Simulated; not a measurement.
Reactions of `N=C=C[O][AlH2]`.

Gas-phase electronic energies from the program, PBE0-D4/def2-TZVP geometries. CCSD(T)/CBS adds triple-zeta CCSD(T) − MP2 to the extrapolated MP2 energy (def2 sets, frozen cores). This one scheme is used for every species. Double bonds are as drawn, so ΔE can hold a change between cis and trans. DFT in def2-TZVPP. Each species was taken in one conformer, which may not be the lowest.

```
                                                                 reaction  HF/CBS(def2) (kJ/mol)  ωB97X-V (kJ/mol)  MP2/CBS(def2) (kJ/mol)  PBE0-D4 (kJ/mol)  CCSD(T)/CBS(def2) (kJ/mol)
                       `N=C=C[O][AlH2]` + CH₃SH → `C[S][AlH2]` + `N=C=CO`                     42                31                      29                20                          28
                     `N=C=C[O][AlH2]` + `C=N` → `N=[CH][AlH2]` + `N=C=CO`                    167               156                     161               151                         157
                         `N=C=C[O][AlH2]` + H₂O → `N=C=CO` + `[OH][AlH2]`                      2                 1                       6                 3                           5
`N=C=C[O][AlH2]` + `[SiH3]N[SiH3]` → `[AlH2][N]([SiH3])[SiH3]` + `N=C=CO`                     53                38                      36                32                          35
            `N=C=C[O][AlH2]` + `F/C=C/F` → `F/C=[C](\F)[AlH2]` + `N=C=CO`                    133               120                     123               114                         121
                         `N=C=C[O][AlH2]` + H–F → `N=C=CF` + `[OH][AlH2]`                      9                12                      26                18                          21
              `N=C=C[O][AlH2]` + `NC(O)=S` → `NC(=S)[O][AlH2]` + `N=C=CO`                     36                38                      36                36                          34
        `N=C=C[O][AlH2]` + `C1N[SiH2]1` → `[AlH2][N]1C[SiH2]1` + `N=C=CO`                     30                28                      25                25                          27
```

Largest T1 diagnostic: 0.017, for `NC(=S)[O][AlH2]`.

Wall-clock times of runs on species here (2 to 12 atoms): PBE0-D4/def2-TZVPP single point (18 runs), 0.15 to 4.3 s each on 2 to 4 threads; wB97X-V/def2-TZVPP single point (18 runs), 0.4 to 11 s each on 2 to 4 threads; CCSD(T)/def2-TZVPP single point (18 runs), 0.25 s to 1.7 min each on 2 to 4 threads, plus one NVIDIA H100 GPU for 2 of the runs; PBE0-D4/def2-TZVP relaxation (18 runs), 0.76 to 87 s each on 2 to 4 threads; PBE0-D4/def2-TZVP vibrational analysis (17 runs), 0.8 s to 2.8 min each on 2 to 4 threads. They ran on various AMD EPYC, Arm Neoverse and Intel Xeon processors (where recorded). Some hosts and some GPUs were shared with other jobs. The program was a development build.
